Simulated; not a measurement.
All-electron atom: Cr in [Ar] 3d4 4s2 (not the ground configuration). Method: Dirac Kohn-Sham, LDA (Slater exchange, Perdew-Wang correlation), spin-unpolarised, spherical densities, point nucleus; open shells are shared between the two j in proportion to 2j + 1; computed with a radial shooting solver on a logarithmic mesh with Libxc functionals.

Radial electron density D(r) = 4 pi r^2 rho(r):

r (bohr)  D(r) (e/bohr)
0.005415          2.834
0.007107          4.465
0.009254          6.775
0.01215           10.08
0.01594           14.37
0.02093           19.37
0.02747           24.31
0.03606           27.87
0.04733           28.66
0.06212           26.39
0.08154           23.01
0.107             22.25
0.1405            26.05
0.1829            30.75
0.2401            29.82
0.3152            21.14
0.4137            12.23
0.543             10.63
0.7127            13.01
0.9355            11.86
1.228             7.156
1.612             3.288
2.116             1.665
2.755             1.081
3.616            0.6179
4.746            0.2395
6.23            0.05397
8.177          0.006120
10.73         0.0002980

D(r) has 3 maxima, at r = 0.0440, 0.205, 0.772 bohr, and minima at 0.0980, 0.497 bohr, inside which lie 2.13, 10.54 electrons.

Time and hardware: the run behind this needed 0.1 s (wall time) on one thread (processor not recorded).
